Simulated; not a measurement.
Values are calculated unless marked as measured or tabulated.
Cr2+, 22 electrons, occupied as [Ar] 3d4. Code: a radial shooting solver on a logarithmic mesh with Libxc functionals. Model: scalar-relativistic Kohn-Sham, SOGGA, spin-unpolarised, spherical densities, point nucleus.

Local quantities along the radius. ELF = 1/(1 + alpha^2) is the electron localisation function; alpha = (tau - tau_W)/tau_unif compares the Pauli kinetic energy density with that of the uniform gas; -r V(r) is the screened charge that the Kohn-Sham potential presents (atomic units); r v_xc is r times the local exchange-correlation potential (hartree bohr); s = |grad rho|/(2 (3 pi^2)^(1/3) rho^(4/3)) is the reduced gradient. tau is taken from the large components.

r (bohr)    ELF    alpha  -r V(r)    r v_xc       s
0.005359  1.000  0.01751    23.57   -0.1247  0.4396
0.007034  1.000  0.01937    23.43   -0.1535  0.4410
0.009233  1.000  0.02225    23.25   -0.1888  0.4484
0.01212   0.999  0.02684    23.00   -0.2313  0.4627
0.01591   0.999  0.03444    22.69   -0.2807  0.4855
0.02071   0.998  0.04735    22.30   -0.3339  0.5181
0.02719   0.995  0.07269    21.80   -0.3911  0.5658
0.03569   0.984   0.1267    21.17   -0.4450  0.6315
0.04684   0.939   0.2551    20.41   -0.4880  0.7141
0.06148   0.750   0.5778    19.48   -0.5133  0.7868
0.08006   0.405    1.212    18.41   -0.5231  0.7517
0.1051    0.274    1.629    17.15   -0.5473  0.5082
0.1379    0.460    1.084    15.76   -0.6543  0.3052
0.181     0.743   0.5877    14.23   -0.7854  0.3403
0.2376    0.835   0.4438    12.60   -0.8593  0.5095
0.3094    0.714   0.6322    10.97   -0.8350  0.7486
0.4062    0.231    1.827    9.254   -0.7255  0.8368
0.5331    0.211    1.934    7.635   -0.7604  0.3126
0.6998    0.671   0.7009    6.148   -0.9483  0.2663
0.9185    0.797   0.5050    4.794    -1.039  0.4973
1.206     0.686   0.6768    3.758   -0.9731  0.8055
1.57      0.368    1.310    3.093   -0.7965   1.236
2.061     0.094    3.108    2.674   -0.5851   1.894
2.705     0.019    7.109    2.457   -0.4364   3.017
3.55      0.003    17.35    2.356   -0.3527   5.775
4.66      0.000    62.14    2.196   -0.1959   14.40
6.068     0.000    378.4    2.080  -0.08022   46.61

On this mesh the ELF has minima near r = 0.11, 0.47 bohr, which separate the shells, and maxima near 0.24 (0.84), 0.92 (0.80).

Self-consistent cycle (total energy in hartree, residual of the potential): 1: -1046.557671, 4e+00; 2: -1047.958191, 2e+00; 3: -1048.432210, 3e-01; 4: -1048.430274, 3e-01; 5: -1048.450405, 2e-02; 6: -1048.450485, 3e-04; 7: -1048.450487, 1e-03; 8: -1048.450487, 4e-04; 9: -1048.450487, 3e-06; 10: -1048.450487, 1e-07; 11: -1048.450487, 3e-07; 12: -1048.450487, 4e-07; 13: -1048.450487, 3e-09.

Run time: the run behind this took 0.11 s (wall time) on one thread (processor not recorded).
